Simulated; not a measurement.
Ts, 117 electrons, occupied as [Rn] 5f14 6d9.5 7s2 7p5 7d0.5 (fractional occupations, a model configuration). Method: Dirac Kohn-Sham, BLYP, spin-unpolarised, spherical densities, finite nucleus; open shells are shared between the two j in proportion to 2j + 1; Fermi nuclear charge, rms radius 6.13 fm (estimated from 0.836 A^(1/3) + 0.57 fm); computed with a radial shooting solver on a logarithmic mesh with Libxc functionals.

Radial electron density D(r) = 4 pi r^2 rho(r):

r (bohr)   D(r) (e/bohr)
0.0005166          52.74
0.0007464          76.40
0.00107            106.0
0.001546           141.9
0.002233           179.9
0.003227           211.8
0.004625           226.4
0.006683           217.0
0.009656           192.4
0.01395            185.2
0.02               215.0
0.02889            239.1
0.04174            209.9
0.06031            212.6
0.08645            245.1
0.1249             184.6
0.1805             191.6
0.2607             145.4
0.3737             83.23
0.54               77.12
0.7802             40.40
1.127              21.29
1.616              10.19
2.334              4.110
3.373              1.349
4.873             0.2779
6.985            0.05463
10.09            0.03518
14.58            0.02326
21.07           0.007461
30.2           0.0008555

D(r) has 5 maxima, at r = 0.00485, 0.0282, 0.0831, 0.195, 0.449 bohr, and minima at 0.0126, 0.0498, 0.143, 0.383 bohr, inside which lie 2.34, 10.40, 30.26, 63.86 electrons.

Timing: the calculation behind this needed 0.27 s (wall time) on one thread (processor not recorded).
